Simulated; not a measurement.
Calculated with an electronic-structure code (gas phase, PBE0-D4/def2-TZVP geometries, no zero-point term in ΔE). CCSD(T)/CBS is the MP2 limit (def2-TZVPP, def2-QZVPP) plus CCSD(T) − MP2 in def2-TZVPP, frozen cores. This one scheme is used for every species. Functionals use def2-TZVPP. B3LYP here is the variant with VWN-RPA as its local correlation; programs differ in this. For Ga outer-core shells are correlated without core-valence functions, which leaves a few kJ/mol of doubt a bond. Scalar relativity is left out up to krypton. One conformer a species, not always the lowest. Close contacts that the SMILES don't draw, and that count in the energies: Ga···S 2.58 Å in `[SiH3][CH](S)[GaH2]`; Ga···S 2.62 Å in `S[CH2][GaH2]`.

`[SiH3][CH](S)[GaH2]` + `NC=O` → `O=CN[SiH3]` + `S[CH2][GaH2]`  (ligand exchange at the Si–C bond)

Question: Is it downhill or uphill in electronic energy at CCSD(T)/CBS, and by how much? (Best estimate.)

Answer: The calculation gave: Downhill: ΔE = -41.6 kJ/mol.

Question: What do these levels give: B97M-V, B3LYP-D4, r2SCAN0-D4, r2SCAN, HF/def2-QZVPP, MP2/CBS(def2)? (Best estimate.)

Answer: Computed: B97M-V -42.8, B3LYP-D4 -41.3, r2SCAN0-D4 -40.2, r2SCAN -40.9, HF/def2-QZVPP -57.6, MP2/CBS(def2) -39.5 kJ/mol.

Largest T1 diagnostic among the species: 0.016.

Leaving LDA and LC-ωPBE aside and taking each functional with its dispersion term where it has one, the values, not all of them listed here, spread over 13.2 kJ/mol, from B2PLYP to PBE-D4. LDA lies +3.1 kJ/mol from PBE without D4. From BLYP to BHLYP (50 % exact exchange), in def2-TZVPP and without D4, ΔE moves by −3.9 kJ/mol. The D4 term adds +5.9 kJ/mol with B3LYP and +3.4 kJ/mol with PBE0; it sums over pairs of atoms, weighted by their polarisabilities, and B3LYP, whose exchange is more repulsive, gets the larger term.

Wall-clock times of runs on species here (6 to 11 atoms): PBE-D4/def2-TZVPP single point (4 runs), 0.35 to 2.7 s each; PBE0-D4/def2-TZVPP single point (4 runs), 0.3 to 3.3 s each; r2SCAN0-D4/def2-TZVPP single point (4 runs), 0.5 to 5.5 s each; B97M-V/def2-TZVPP single point (4 runs), 0.85 to 11 s each; PBE0-D4/def2-TZVP relaxation (4 runs), 1.9 to 24 s each; PBE0-D4/def2-TZVP vibrational analysis (4 runs), 7 s to 1.8 min each. They ran on 2 to 4 threads of various AMD EPYC, Arm Neoverse and Intel Xeon processors. The hosts were shared, and the program was a development build.
